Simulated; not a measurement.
Task: Coulomb parameter of the 5f shell of neutral curium in the model configuration [Rn] 5f5.5 6d1 7s2 7p1.5, as a second difference U = [E(n + 0.5) + E(n - 0.5) - 2 E(n)] / (0.5)^2 with all orbitals relaxed. "Bare": the charge of the atom changes with n. "Screened": the 7p shell takes up the change at fixed total charge, which measures U(5f,5f) + U(7p,7p) - 2 U(5f,7p). All-electron calculation, scalar-relativistic Kohn-Sham, r2SCAN, spin-unpolarised, spherical densities, finite nucleus; meta-GGA in the generalised Kohn-Sham scheme; Fermi nuclear charge, rms radius 5.8153 fm. Program: a radial shooting solver on a logarithmic mesh with Libxc functionals. Estimate both.

Result: U(bare) = 11.919 eV, U(screened by 7p) = 6.177 eV, against the Slater integral F0(5f,5f) = 21.559 eV with frozen orbitals. The step up makes a negative ion, whose loosely bound charge lowers the bare value.

Cost: 5 timed runs behind this took 0.15 to 0.17 s of wall time each (median 0.16 s), on one thread (processor not recorded).
